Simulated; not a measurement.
Fl0.5+, configuration [Rn] 5f14 6d10 7p(up 1, down 1) 7s(up 1, down 0.5) (fractional occupations, a model configuration). All-electron calculation, scalar-relativistic Kohn-Sham, r2SCAN, spin-polarised, spherical densities, finite nucleus; meta-GGA in the generalised Kohn-Sham scheme; Fermi nuclear charge, rms radius 6.1 fm (estimated from 0.836 A^(1/3) + 0.57 fm). Program: a radial shooting solver on a logarithmic mesh with Libxc functionals.

Unscreened Slater integrals over Kohn-Sham orbitals (eV). They are taken over the spin-up orbitals.

F0(7p,7p): 7.5600
F2(7p,7p): 4.0612
F0(7p,7s): 8.8202
G1(7p,7s): 4.2177
F0(7p,6d): 9.3241
F2(7p,6d): 3.1040
G1(7p,6d): 1.3962
G3(7p,6d): 1.1085
F0(7s,7s): 11.474
F0(7s,6d): 12.978
G2(7s,6d): 4.3731
F0(6d,6d): 16.011
F2(6d,6d): 8.5352
F4(6d,6d): 5.7424

Derived for the open shells (J is the average intra-shell exchange parameter used in DFT+U). 7p: J = F2/5 = 0.8122 eV.

The run behind this needed 0.44 s of wall time on one thread (processor not recorded).
